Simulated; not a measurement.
```yaml
crystal:
  periodic: [false, false, false]
  atoms:
    - {symbol: C, position_ang: [-0.607013, 0.755080, -0.699754]}
    - {symbol: Al, position_ang: [0.690926, -0.129064, -0.114966]}
    - {symbol: C, position_ang: [0.038800, -0.994476, 0.952579]}
    - {symbol: S, position_ang: [-1.329095, -0.015283, 0.393229]}
    - {symbol: H, position_ang: [-1.177042, 0.889047, -1.944887]}
    - {symbol: H, position_ang: [-0.642373, 1.999155, -0.761621]}
    - {symbol: H, position_ang: [2.667922, 0.000896, -0.843142]}
    - {symbol: H, position_ang: [-0.281242, -2.067878, 0.872309]}
    - {symbol: H, position_ang: [0.116671, -0.838502, 2.163538]}
basis:
  gaussian: {orbitals: 6-31G, final_grid: {core_spheres: 8, valence_spheres: 7, degree: 23}}
hamiltonian: {xc: {name: HF}}
correlation: {method: mp2, frozen_orbitals: {C: 0}}
output: {forces: true}
```

```sh
$ dft run in.yaml --threads 2 --pin off --events-out ev --progress --plain --max-ram 4352MiB
```

Shortened log:

```
Functional definition: HF
Error: "frozen_orbitals" has no count for Al
```

Q: Something in this input is off. What?

A: Frozen orbitals are typed for one element alone, and the program wants a count for each. The program refused the input.
